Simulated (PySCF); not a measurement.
**Exact mass, isotope pattern and composition**

Species: Ta(C5H4Me)2F2, `C[c-]12->[Ta+2]3456789([F])([F])(<-[cH]([cH]->3[cH]->41)[cH]->52)<-[cH]1[cH]->6[cH]->7[c-]->8(C)[cH]->91` [radical].

Calculated from isotope tables alone.

Q: Molar mass and exact mass?

A: For C12H14F2Ta, with standard atomic weights, 1 × 180.948 + 12 × 12.011 + 14 × 1.008 + 2 × 18.998 = 377.188 g/mol. From the most abundant isotopes (181Ta, 12C, 1H, 19F), 1 × 180.947996 + 12 × 12.000000 + 14 × 1.007825 + 2 × 18.998403 = 377.0544 u.

Q: Work out the cluster of the singly charged cation M+, one line a nominal mass.

A: 
```csv
nominal mass,m/z (centroid),relative intensity
377,377.0538,100.0
378,378.0572,13.1
379,379.0606,0.8
```

Cut off at 0.1 %. One electron mass, 0.00055 u, is taken off. Abundances used (%; other tables differ somewhat): 180Ta 0.012, 181Ta 99.988; 12C 98.93, 13C 1.07; 1H 99.9885, 2H 0.0115.

Q: Resolve the fine structure: one atom at a time replaced by a minor isotope.

A: Intensity in % of the monoisotopic species:

```tsv
isotope	mass shift (u)	m/z	intensity (%)
13C	+1.00335	378.0572	12.98
2H	+1.00628	378.0601	0.16
```

Species under 0.02 % are left out.

Q: What share of all molecules is the monoisotopic species?

A: 0.99988 × 0.9893^12 × 0.999885^14 × 1^2 = 87.74 %.

Q: What resolving power m/Δm just matches the spacing of the species with one 13C and with one 2H?

A: They lie 0.00292 u apart at mass 378.06, so m/Δm is about 130000.

A run of the PBE0-D3(BJ)/def2-SVP geometry optimisation behind this (29 atoms in its input) was stopped at its time limit after 67 min of wall time on one thread of Intel Xeon 6975P-C, with a peak memory of 2.2 GiB. The host was shared with other jobs.
